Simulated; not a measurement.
An input meant for Ge₁₉AsH₃₆ (charge 0, doublet).

```yaml
crystal:
  periodic: [false, false, false]
  atoms:
    - {symbol: Ge, position_ang: [-4.079212, -1.598923, 1.215918]}
    - {symbol: Ge, position_ang: [-1.480385, -4.695095, 1.095842]}
    - {symbol: As, position_ang: [-1.509407, -2.061922, -1.915566]}
    - {symbol: Ge, position_ang: [-3.861880, 1.692052, -1.146451]}
    - {symbol: Ge, position_ang: [-1.011641, 1.825645, 1.953799]}
    - {symbol: Ge, position_ang: [-1.623664, 4.669060, -1.003869]}
    - {symbol: Ge, position_ang: [1.759508, -4.419187, -1.311047]}
    - {symbol: Ge, position_ang: [0.889803, -0.747168, 0.865046]}
    - {symbol: Ge, position_ang: [4.392886, -1.719241, -1.094793]}
    - {symbol: Ge, position_ang: [1.005088, 0.945053, -0.869725]}
    - {symbol: Ge, position_ang: [1.813694, 4.630785, 1.175790]}
    - {symbol: Ge, position_ang: [4.334232, 1.698545, 1.199396]}
    - {symbol: Ge, position_ang: [-5.328962, 0.009598, -0.136072]}
    - {symbol: Ge, position_ang: [0.096446, -5.916699, -0.314555]}
    - {symbol: Ge, position_ang: [-2.897260, -3.190891, -0.214697]}
    - {symbol: Ge, position_ang: [-2.667936, 3.045245, 0.525681]}
    - {symbol: Ge, position_ang: [0.084455, 6.006745, 0.125766]}
    - {symbol: Ge, position_ang: [2.458445, -2.578786, 0.154452]}
    - {symbol: Ge, position_ang: [5.685024, 0.023616, 0.037618]}
    - {symbol: Ge, position_ang: [2.548244, 2.707348, -0.144066]}
    - {symbol: H, position_ang: [-5.039148, -2.454613, 2.104729]}
    - {symbol: H, position_ang: [-3.064934, -0.884531, 2.146598]}
    - {symbol: H, position_ang: [-2.392748, -5.702645, 1.864873]}
    - {symbol: H, position_ang: [-0.676834, -3.902179, 2.165644]}
    - {symbol: H, position_ang: [-2.762782, -1.597104, -2.683556]}
    - {symbol: H, position_ang: [-1.432145, -3.356214, -2.754857]}
    - {symbol: H, position_ang: [-4.774352, 2.511550, -2.123801]}
    - {symbol: H, position_ang: [-2.884005, 0.897761, -2.070380]}
    - {symbol: H, position_ang: [-2.179834, 1.100024, 2.782557]}
    - {symbol: H, position_ang: [-0.897802, 3.081188, 2.949167]}
    - {symbol: H, position_ang: [-2.616474, 5.674475, -1.679330]}
    - {symbol: H, position_ang: [-0.867834, 3.977959, -2.184110]}
    - {symbol: H, position_ang: [1.192648, -3.873195, -2.655094]}
    - {symbol: H, position_ang: [2.997746, -5.296651, -1.690537]}
    - {symbol: H, position_ang: [-0.499850, -1.389091, 1.113848]}
    - {symbol: H, position_ang: [1.527044, -0.305402, 2.209116]}
    - {symbol: H, position_ang: [3.915352, -1.150545, -2.462836]}
    - {symbol: H, position_ang: [5.380015, -2.883960, -1.429705]}
    - {symbol: H, position_ang: [-0.373403, 1.473262, -1.332031]}
    - {symbol: H, position_ang: [1.703883, 0.310118, -2.128169]}
    - {symbol: H, position_ang: [1.381735, 4.157941, 2.587748]}
    - {symbol: H, position_ang: [3.103465, 5.501140, 1.360195]}
    - {symbol: H, position_ang: [3.735017, 1.038112, 2.475598]}
    - {symbol: H, position_ang: [5.304207, 2.818359, 1.697917]}
    - {symbol: H, position_ang: [-6.137512, -0.817313, -1.189842]}
    - {symbol: H, position_ang: [-6.395326, 0.687463, 0.781896]}
    - {symbol: H, position_ang: [-0.698513, -6.693391, -1.410506]}
    - {symbol: H, position_ang: [0.830471, -6.995519, 0.543370]}
    - {symbol: H, position_ang: [-3.948555, -4.095755, -0.938915]}
    - {symbol: H, position_ang: [-3.855257, 3.897389, 1.121784]}
    - {symbol: H, position_ang: [-0.544914, 6.914397, 1.230307]}
    - {symbol: H, position_ang: [0.814743, 6.980081, -0.858469]}
    - {symbol: H, position_ang: [3.082893, -3.307692, 1.396143]}
    - {symbol: H, position_ang: [6.651154, -0.659953, 1.058138]}
    - {symbol: H, position_ang: [6.599224, 0.748582, -1.000871]}
    - {symbol: H, position_ang: [3.262550, 3.268774, -1.421080]}
basis:
  gaussian: {orbitals: 6-31G, fitting: {mean_field: def2-universal-jkfit}}
magnetization: {spin_polarized: true, initial_magnetization: 1}
hamiltonian: {xc: {name: TPSS}, dispersion: d3bj}
accuracy: high
scf: {lower_state_search: full}
output: {forces: true}
```

```sh
$ dft run in.yaml --threads 11 --pin off --events-out ev --progress --plain --max-ram 174080MiB --backend cuda --devices 0, --max-vram 75GiB
```

Shortened log:

```
Error: YAML parse error: error: line 63 column 19: hamiltonian.xc: no functional is named "TPSS"; the names, which are not case-sensitive, are SVWN5, SPW92, PBE, PBE0, PBEsol, revPBE, revPBE0, RPBE, rPW86-PBE, HSE06, wPBEh, LC-wPBE, HISS, HF, BLYP, B3LYP, B3LYP5, BHLYP, CAM-B3LYP, r2SCAN, r2SCANh, r2SCAN0, r2SCAN50, B97, wB97, wB97X, wB97X-V, B97M-V, wB97M-V, B2PLYP, B2GP-PLYP, PBE0-DH, PBE-QIDH
61 |   gaussian: {orbitals: 6-31G, fitting: {mean_field: def2-universal-jkfit}}
62 | magnetization: {spin_polarized: true, initial_magnetization: 1}
63 | hamiltonian: {xc: {name: TPSS}, dispersion: d3bj}
64 | accuracy: high
65 | scf: {lower_state_search: full}
```

In this input the method's name isn't one that the program takes here. The input was rejected before any iteration.

The run behind this (56 atoms in its input) lasted 0.05 s of wall time on one NVIDIA H100 GPU, with 11 threads of AMD EPYC 7R13. The host was shared, and the program was a development build.
